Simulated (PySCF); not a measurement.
PySCF was given this input:
```python
from pyscf import gto, scf, dft

mol = gto.Mole()
mol.atom = '''
    C     0.89556841   -0.62693231    0.00894819
    C     2.36249557   -0.21115776    0.02829502
    C    -0.00837571    0.59425323    0.00182904
    H     0.67244806   -1.23599530    0.88678452
    H     0.69409767   -1.23025825   -0.87803793
    H     3.00106085   -1.09029661    0.03327060
    Cl   -1.72614612    0.10884623   -0.02082132
    H     2.60373276    0.38459165   -0.84900501
    H     2.58209192    0.37885692    0.91510288
    H     0.13553048    1.19997169    0.89678449
    H     0.15739271    1.20576508   -0.88537060
'''
mol.basis = '6-31g'
mol.verbose = 3
mol.build()

mf = dft.RKS(mol)
mf.xc = 'b3lyp'
mf.kernel()
```

Question: Predict the Mulliken (on the basis functions themselves) charges in atom order from B3LYP/6-31G (PySCF).

Answer: C1 -0.23, C2 -0.41, C3 -0.46, H4 0.15, H5 0.15, H6 0.15, Cl7 -0.01, H8 0.14, H9 0.14, H10 0.19, H11 0.19

Question: Estimate the nuclear repulsion energy that B3LYP/6-31G returns for this input.

Answer: 159.3134 Eh

Question: Give the HOMO-LUMO gap at the level B3LYP/6-31G.

Answer: 8.99 eV
